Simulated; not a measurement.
Task: Isoelectronic series with 88 electrons, all held in the configuration [Rn] 7s2, which need not be the ground one along the series. Calculated with a radial shooting solver on a logarithmic mesh with Libxc functionals: Dirac Kohn-Sham, PBE, spin-unpolarised, spherical densities, finite nucleus; Fermi nuclear charge, rms radius of each element as measured or else 0.836 A^(1/3) + 0.57 fm. Total energies (hartree) and mean radii <r> (bohr):

| ion | E (hartree) | 7s1/2 | 6p3/2 | 6p1/2 | 6s1/2 |
|---|---|---|---|---|---|
| Ra | -25038.7220 | 4.747 | 2.176 | 1.916 | 1.679 |
| Ac+ | -25773.2750 | 3.943 | 2.026 | 1.798 | 1.600 |
| Th2+ | -26521.4060 | 3.470 | 1.901 | 1.697 | 1.528 |
| Pa3+ | -27284.6114 | 3.140 | 1.797 | 1.609 | 1.464 |
| U4+ | -28061.3443 | 2.888 | 1.706 | 1.532 | 1.406 |
| Np5+ | -28854.0340 | 2.686 | 1.627 | 1.464 | 1.352 |
| Pu6+ | -29660.3902 | 2.519 | 1.558 | 1.403 | 1.303 |
| Am7+ | -30482.6604 | 2.377 | 1.495 | 1.347 | 1.258 |
| Cm8+ | -31321.0572 | 2.254 | 1.439 | 1.297 | 1.216 |
| Bk9+ | -32174.6836 | 2.145 | 1.387 | 1.250 | 1.177 |
| Cf10+ | -33044.1373 | 2.049 | 1.340 | 1.207 | 1.141 |
| Es11+ | -33930.0838 | 1.963 | 1.297 | 1.167 | 1.106 |
| Md13+ | -35751.9962 | 1.813 | 1.219 | 1.096 | 1.044 |
| No14+ | -36688.9152 | 1.748 | 1.185 | 1.063 | 1.016 |
| Lr15+ | -37643.0298 | 1.687 | 1.152 | 1.033 | 0.9888 |
| Rf16+ | -38615.7279 | 1.631 | 1.122 | 1.004 | 0.9632 |
| Db17+ | -39606.9496 | 1.579 | 1.093 | 0.9767 | 0.9388 |
| Sg18+ | -40617.1349 | 1.531 | 1.066 | 0.9509 | 0.9156 |

Estimate the row of Fm12+.

Result: E (hartree) -34832.4233; 7s1/2 1.885; 6p3/2 1.257; 6p1/2 1.130; 6s1/2 1.074.

Cost: 19 timed runs behind this took 0.19 to 0.21 s of wall time each (median 0.2 s), on one thread (processor not recorded).
